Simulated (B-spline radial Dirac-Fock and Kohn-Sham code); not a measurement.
X-ray scattering factor of Pa²⁸⁺

System: Pa²⁸⁺, configuration [Kr] 4d10 4f14 5s2 5p1.

Model: Dirac-Fock orbitals of the configuration average with a finite nucleus. Program: an atomic code on a B-spline grid. f₀ is the Fourier transform of the spherical electron density, S the Waller-Hartree incoherent function, and s = sin θ/λ.

| s (Å⁻¹) | f₀ | S |
| --- | --- | --- |
| 0 | 63.000 | 0.000 |
| 0.05 | 62.883 | 0.103 |
| 0.1 | 62.534 | 0.406 |
| 0.15 | 61.959 | 0.897 |
| 0.2 | 61.171 | 1.555 |
| 0.25 | 60.184 | 2.355 |
| 0.3 | 59.016 | 3.269 |
| 0.35 | 57.687 | 4.269 |
| 0.4 | 56.221 | 5.328 |
| 0.45 | 54.641 | 6.422 |
| 0.5 | 52.969 | 7.534 |
| 0.6 | 49.444 | 9.754 |
| 0.7 | 45.817 | 11.923 |
| 0.8 | 42.227 | 14.019 |
| 0.9 | 38.780 | 16.040 |
| 1 | 35.551 | 17.984 |
| 1.1 | 32.582 | 19.849 |
| 1.2 | 29.894 | 21.628 |
| 1.4 | 25.363 | 24.922 |
| 1.6 | 21.872 | 27.899 |
| 1.8 | 19.252 | 30.633 |
| 2 | 17.306 | 33.183 |
| 2.5 | 14.204 | 38.796 |
| 3 | 12.091 | 43.162 |
| 3.5 | 10.202 | 46.384 |
| 4 | 8.526 | 48.817 |
| 5 | 6.208 | 52.346 |
| 6 | 5.059 | 54.806 |

f₀ starts at the number of electrons, 63, and has fallen to half at s ≈ 1.14 Å⁻¹. The sum of ⟨r²⟩ over the electrons is 6.370 bohr².

Values without a named source are computed, but for edge energies of neutral atoms, which are taken from tables.
